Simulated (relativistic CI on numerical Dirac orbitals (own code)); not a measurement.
**Level scheme of No¹⁰⁺**

Method of calculation: Dirac-Coulomb-Breit CI, orbitals from a KLI potential per configuration, model QED, unscaled Slater integrals (own radial code, finite nucleus).

CI space (outside the closed core [Xe] 4f14 5d10): 5f6.6s2.6p6, 5f8.6s2.6p4, 5f8.6s.6p5, 5f8.6p6, 5f7.6s.6p6, 5f5.6s2.6p6.7s, 5f4.6s2.6p6.7s2, 5f5.6s2.6p6.8s. Levels of other configurations are missing.

```csv
No.,Configuration,Term,J,E (cm⁻¹),%,Next component (%),Lifetime (s),jj configuration (%)
41,5f8.6s2.6p4,5I,7,46282.8,18,14 7H,4.72e-03,5f5/2^5 5f7/2^3 6p3/2^2 (68)
42,5f8.6s2.6p4,5D,4,47467.2,15,11 3F,2.10e-03,5f7/2^2 6p3/2^2 (37)
43,5f8.6s2.6p4,5H,7,47633.1,23,14 5I,3.68e-03,5f5/2^5 5f7/2^3 6p3/2^2 (75)
44,5f8.6s2.6p4,5I,8,47989.2,21,15 5K,3.72e-03,5f5/2^5 5f7/2^3 6p3/2^2 (71)
45,5f8.6s2.6p4,5F,3,47989.7,20,17 7F,5.69e-03,5f5/2^5 5f7/2^3 6p3/2^2 (62)
46,5f8.6s2.6p4,5F,1,48353.6,26,21 7F,1.59e-02,5f5/2^5 5f7/2^3 6p3/2^2 (56)
47,5f8.6s2.6p4,5I,4,48814.0,13,9 7G,6.19e-03,5f5/2^5 5f7/2^3 6p3/2^2 (65)
48,5f8.6s2.6p4,5K,9,48847.0,31,17 5L,3.39e-01,5f5/2^5 5f7/2^3 6p3/2^2 (65)
49,5f8.6s2.6p4,5F,3,49859.5,14,11 7G,4.36e-03,5f5/2^5 5f7/2^3 6p3/2^2 (52)
50,5f8.6s2.6p4,5K,8,50211.4,23,19 7K,6.70e-02,5f5/2^5 5f7/2^3 6p3/2^2 (59)
51,5f8.6s2.6p4,7F,2,50881.7,17,16 5F,7.39e-03,5f5/2^5 5f7/2^3 6p3/2^2 (53)
52,5f8.6s2.6p4,7G,5,50967.6,16,13 7H,2.84e-03,5f5/2^5 5f7/2^3 6p3/2^2 (47)
53,5f8.6s2.6p4,5L,10,51485.7,35,18 7K,7.83e-01,5f5/2^5 5f7/2^3 6p3/2^2 (82)
54,5f8.6s2.6p4,5D,4,51810.4,15,14 5G,3.36e-03,5f5/2^5 5f7/2^3 6p3/2^2 (36)
55,5f8.6s2.6p4,7F,5,52642.3,21,13 5G,4.63e-03,5f5/2^5 5f7/2^3 6p3/2^2 (62)
56,5f8.6s2.6p4,7F,0,52685.9,39,38 5D,3.19e-02,5f7/2^2 6p3/2^2 (34)
57,5f8.6s2.6p4,7I,9,52777.6,23,21 5K,3.23e-02,5f5/2^4 5f7/2^4 6p3/2^2 (53)
58,5f8.6s2.6p4,5H,7,52797.2,18,17 7G,2.77e-03,5f5/2^5 5f7/2^3 6p3/2^2 (71)
59,5f8.6s2.6p4,7K,6,52858.4,15,12 7F,1.09e-02,5f5/2^5 5f7/2^3 6p3/2^2 (60)
60,5f8.6s2.6p4,5I,8,53315.7,25,15 7H,7.15e-03,5f5/2^5 5f7/2^3 6p3/2^2 (65)
61,5f8.6s2.6p4,7G,6,53822.8,15,11 7H,3.27e-03,5f5/2^5 5f7/2^3 6p3/2^2 (52)
62,5f8.6s2.6p4,7F,3,53867.3,16,12 5D,3.34e-03,5f5/2^5 5f7/2^3 6p3/2^2 (32)
63,5f8.6s2.6p4,7F,5,54068.8,13,13 5G,4.43e-03,5f5/2^5 5f7/2^3 6p3/2^2 (64)
64,5f8.6s2.6p4,5M,11,54144.0,39,32 7L,2.02e+00,5f5/2^5 5f7/2^3 6p3/2^2 (77)
65,5f8.6s2.6p4,7F,1,54292.5,34,25 5D,9.89e-03,5f5/2^5 5f7/2^3 6p3/2^2 (59)
66,5f8.6s2.6p4,5D,4,54524.5,17,11 5H,2.23e-03,5f5/2^5 5f7/2^3 6p3/2^2 (51)
67,5f8.6s2.6p4,7F,4,55480.9,16,14 7D,4.76e-03,5f5/2^5 5f7/2^3 6p3/2^2 (59)
68,5f8.6s2.6p4,5P,3,55662.7,15,12 5G,2.39e-03,5f5/2^4 5f7/2^4 6p3/2^2 (45)
69,5f8.6s2.6p4,5H,7,55734.5,23,15 5I,3.71e-03,5f5/2^5 5f7/2^3 6p3/2^2 (51)
70,5f8.6s2.6p4,5I,5,55744.2,12,11 5H,4.37e-03,5f5/2^5 5f7/2^3 6p3/2^2 (57)
71,5f8.6s2.6p4,5G,2,55915.0,15,12 3P,1.86e-03,5f5/2^4 5f7/2^4 6p3/2^2 (38)
72,5f8.6s2.6p4,5L,10,55945.6,36,26 7K,5.96e-02,5f5/2^4 5f7/2^4 6p3/2^2 (48)
73,5f8.6s2.6p4,5D,4,56922.1,19,12 7P,2.54e-03,5f5/2^4 5f7/2^4 6p3/2^2 (41)
74,5f8.6s2.6p4,5K,9,57172.5,30,16 7I,2.78e-01,5f5/2^5 5f7/2^3 6p3/2^2 (66)
75,5f8.6s2.6p4,5I,5,57293.7,17,17 7K,2.91e-03,5f5/2^5 5f7/2^3 6p3/2^2 (47)
76,5f8.6s2.6p4,7G,6,57417.7,14,12 5G,5.14e-03,5f5/2^5 5f7/2^3 6p3/2^2 (65)
77,5f8.6s2.6p4,5I,8,57580.5,20,16 7H,4.22e-03,5f5/2^4 5f7/2^4 6p3/2^2 (46)
78,5f8.6s2.6p4,7H,7,57779.7,17,16 5I,6.58e-03,5f5/2^5 5f7/2^3 6p3/2^2 (54)
79,5f8.6s2.6p4,5D,2,57983.4,20,15 7F,9.06e-03,5f5/2^5 5f7/2^3 6p3/2^2 (32)
80,5f8.6s2.6p4,5G,5,58753.7,18,12 5F,3.11e-03,5f5/2^5 5f7/2^3 6p3/2^2 (69)
81,5f8.6s2.6p4,5H,3,58957.1,23,19 3G,5.47e-03,5f5/2^5 5f7/2^3 6p3/2^2 (63)
82,5f8.6s2.6p4,5I,8,59403.6,20,14 7I,1.24e-02,5f5/2^5 5f7/2^3 6p3/2^2 (61)
83,5f8.6s2.6p4,3K,6,59424.2,13,13 5L,2.67e-03,5f5/2^5 5f7/2^3 6p3/2^2 (61)
84,5f8.6s2.6p4,5G,2,59684.1,17,16 7F,4.22e-03,5f5/2^5 5f7/2^3 6p3/2^2 (48)
85,5f8.6s2.6p4,7F,1,59968.7,15,14 3P,2.58e-03,5f5/2^4 5f7/2^4 6p3/2^2 (34)
86,5f8.6s2.6p4,5H,6,60273.2,21,13 7H,2.77e-03,5f5/2^5 5f7/2^3 6p3/2^2 (46)
87,5f8.6s2.6p4,5H,7,60337.4,15,12 5I,2.86e-03,5f5/2^5 5f7/2^3 6p3/2^2 (47)
88,5f8.6s2.6p4,5G,3,60508.6,19,10 5H,2.96e-03,5f5/2^5 5f7/2^3 6p3/2^2 (55)
89,5f8.6s2.6p4,5H,4,60736.5,14,10 3G,3.76e-03,5f5/2^5 5f7/2^3 6p3/2^2 (56)
90,5f8.6s2.6p4,7F,0,60768.6,41,23 5D,1.26e-02,5f5/2^4 5f7/2^4 6p3/2^2 (37)
91,5f8.6s2.6p4,7L,10,61132.5,29,25 5L,3.32e-02,5f5/2^5 5f7/2^3 6p3/2^2 (46)
92,5f8.6s2.6p4,7D,2,61281.6,12,12 7F,3.80e-03,5f5/2^5 5f7/2^3 6p3/2^2 (38)
93,5f8.6s2.6p4,5K,9,61350.3,20,18 3L,1.83e-02,5f5/2^5 5f7/2^3 6p3/2^2 (59)
94,5f8.6s2.6p4,5D,4,61852.1,15,12 5G,4.08e-03,5f5/2^5 5f7/2^3 6p3/2^2 (64)
95,5f8.6s2.6p4,7G,5,62021.2,16,15 7F,3.00e-03,5f5/2^5 5f7/2^3 6p3/2^2 (68)
96,5f8.6s2.6p4,5H,6,62254.2,16,14 5I,4.01e-03,5f5/2^5 5f7/2^3 6p3/2^2 (64)
97,5f8.6s2.6p4,5I,8,62531.2,19,12 3K,4.28e-03,5f5/2^5 5f7/2^3 6p3/2^2 (52)
98,5f8.6s2.6p4,5F,1,62800.7,26,22 7G,6.85e-03,5f5/2^5 5f7/2^3 6p3/2^2 (53)
99,5f8.6s2.6p4,5G,3,62893.1,13,13 5F,2.63e-03,5f5/2^5 5f7/2^3 6p3/2^2 (47)
100,5f8.6s2.6p4,5I,8,63166.5,23,20 7H,2.46e-02,5f5/2^5 5f7/2^3 6p3/2^2 (57)
101,5f8.6s2.6p4,3K,6,63377.4,12,11 3H,5.24e-03,5f5/2^5 5f7/2^3 6p3/2^2 (55)
102,5f8.6s2.6p4,5H,7,63421.6,18,13 3I,2.28e-03,5f5/2^5 5f7/2^3 6p3/2^2 (52)
103,5f8.6s2.6p4,3P,2,63424.1,24,12 7F,1.79e-03,5f5/2^4 5f7/2^4 6p3/2^2 (38)
104,5f8.6s2.6p4,5G,4,64034.7,14,11 7H,4.55e-03,5f5/2^5 5f7/2^3 6p3/2^2 (44)
105,5f8.6s2.6p4,7F,3,64143.3,16,12 5D,3.02e-03,5f5/2^4 5f7/2^4 6p3/2^2 (42)
106,5f8.6s2.6p4,5K,9,64311.6,25,18 3L,1.06e-02,5f5/2^5 5f7/2^3 6p3/2^2 (55)
107,5f8.6s2.6p4,5M,11,64313.4,25,22 7L,5.50e-03,5f5/2^4 5f7/2^4 6p3/2^2 (56)
108,5f8.6s2.6p4,5D,4,64798.7,10,9 7F,3.60e-03,5f5/2^4 5f7/2^4 6p3/2^2 (45)
109,5f8.6s2.6p4,5D,3,65340.5,15,12 5F,2.96e-03,5f5/2^5 5f7/2^3 6p3/2^2 (66)
110,5f8.6s2.6p4,5D,1,65394.2,19,18 7F,3.26e-03,5f5/2^4 5f7/2^4 6p3/2^2 (37)
```

Energies count from the lowest computed level; lifetimes are radiative, by E1, M1, E2, M2 decay to levels of this space only. Filled j subshells are mostly left out of the jj labels.

The mean weight of the leading LS term, summed over parents, in these 70 levels is 20 %, and that of the leading jj configuration (from the same eigenvectors) 54 %, so jj coupling describes them better and the LS labels are nominal.

At this charge energies of transitions that change n are usually good to better than 1 %, and those within a shell (Δn = 0) to a few per cent. Terms inside the open d or f shell come out 10 to 20 % too wide with unscaled integrals. Levels and lines within the n = 5 or 6 shells can be off by up to 10 % or somewhat more, and those that change n by about 2 %, since core polarisation is missing. The computed lowest level isn't the tabulated ground level, which NIST ASD gives as 5f6 7F0.

LS names give the leading component of a level, which can be under half, so a name can repeat, a term be missing and a line seem to break the LS rules.

Timing: the run behind this took 36 s (wall time) on one thread (processor not recorded).
